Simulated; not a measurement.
Cost and result for the atomization energy of `BC(C)C=O` (12 atoms, 11 bonds).

Cartesian coordinates in Å:
```
B 0.965 0.667 -0.533
C 0.195 -0.071 0.604
C -0.945 0.616 -0.164
C 0.163 -1.548 0.546
O -0.496 -2.198 -0.224
H 1.376 1.769 -0.332
H 1.181 0.090 -1.555
H 0.353 0.313 1.609
H -1.451 1.368 0.433
H -0.567 1.180 -1.069
H -1.608 -0.136 -0.588
H 0.834 -2.050 1.273
```

Charge 0, multiplicity 1. The geometry is a stationary point of PBE0-D4/def2-TZVP. It is one conformer, not always the lowest. Program: an electronic-structure code. All runs use 4 threads of an Arm Neoverse V1 on a shared host. Times are those of one run each, without the atoms' runs, and a repeat can differ threefold. Electronic energies, without spin–orbit coupling; frozen cores. CCSD(T)/CBS adds CCSD(T) − MP2 in def2-TZVPP to the MP2 limit, and its time is that of the two runs behind it. T1 = 0.014.

CCSD(T)/CBS is a level of theory with its own doubt, some kJ/mol a heavy atom from the limit and from the frozen cores, so smaller differences don't rank the functionals.

```json
{"level": "revPBE-D4/def2-TZVPP", "functions": "253", "wall time": "2 s"}
{"level": "PBE0-D4/def2-TZVPP", "functions": "253", "wall time": "2.6 s"}
{"level": "BHLYP-D4/def2-TZVPP", "functions": "253", "wall time": "2.7 s"}
{"level": "CAM-B3LYP-D4/def2-TZVPP", "functions": "253", "wall time": "3 s"}
{"level": "r2SCANh-D4/def2-TZVPP", "functions": "253", "wall time": "4.4 s"}
{"level": "CCSD(T)/def2-SVP", "functions": "105", "wall time": "5 s"}
{"level": "B2PLYP/def2-TZVPP", "functions": "253", "wall time": "5.5 s"}
{"level": "PBE-QIDH/def2-TZVPP", "functions": "253", "wall time": "5.5 s"}
{"level": "ωB97X-V/def2-TZVPP", "functions": "253", "wall time": "7 s"}
{"level": "ωB97M-V/def2-TZVPP (with forces)", "functions": "253", "wall time": "11 s"}
{"level": "MP2/def2-QZVPP", "functions": "495", "wall time": "30 s"}
{"level": "CCSD(T)/def2-TZVPP", "functions": "253", "wall time": "2.5 min"}
{"level": "CCSD(T)/CBS(def2)", "functions": "–", "wall time": "3 min"}
```

(1) What atomization energy does each give, and how far from CCSD(T)/CBS? (Best estimate.)

Answers

(1) The program gave:
| level | atomization (kJ/mol) | difference from CCSD(T)/CBS | per bond |
| --- | --- | --- | --- |
| revPBE-D4/def2-TZVPP | 4791.1 | 28.2 | 2.6 |
| PBE0-D4/def2-TZVPP | 4819.1 | 56.2 | 5.1 |
| BHLYP-D4/def2-TZVPP | 4643.2 | -119.7 | -10.9 |
| CAM-B3LYP-D4/def2-TZVPP | 4803.9 | 41.0 | 3.7 |
| r2SCANh-D4/def2-TZVPP | 4780.1 | 17.2 | 1.6 |
| CCSD(T)/def2-SVP | 4584.9 | -178.0 | -16.2 |
| B2PLYP/def2-TZVPP | 4739.4 | -23.5 | -2.1 |
| PBE-QIDH/def2-TZVPP | 4773.6 | 10.7 | 1.0 |
| ωB97X-V/def2-TZVPP | 4785.5 | 22.6 | 2.1 |
| ωB97M-V/def2-TZVPP (with forces) | 4798.5 | 35.6 | 3.2 |
| MP2/def2-QZVPP | 4809.6 | 46.7 | 4.2 |
| CCSD(T)/def2-TZVPP | 4658.1 | -104.8 | -9.5 |
| CCSD(T)/CBS(def2) | 4762.9 | 0.0 | 0.0 |

From BLYP to BHLYP (50 % exact exchange), in def2-TZVPP and without D4, the atomization energy moves by −112.3 kJ/mol: exact exchange takes away binding that semilocal exchange gives to molecules. Leaving LDA and LC-ωPBE aside and taking each functional with its dispersion term where it has one, the values, not all of them listed here, spread over 264.4 kJ/mol, from BHLYP-D4 to PBE-D4. LDA lies +603.8 kJ/mol from PBE without D4, its usual overbinding. In def2-TZVPP, CCSD(T) changes the Hartree–Fock value by +1125.2 kJ/mol (the triples alone add +72.0 kJ/mol) and MP2 changes it by +1215.0 kJ/mol; breaking electron pairs costs correlation energy, which Hartree–Fock lacks.
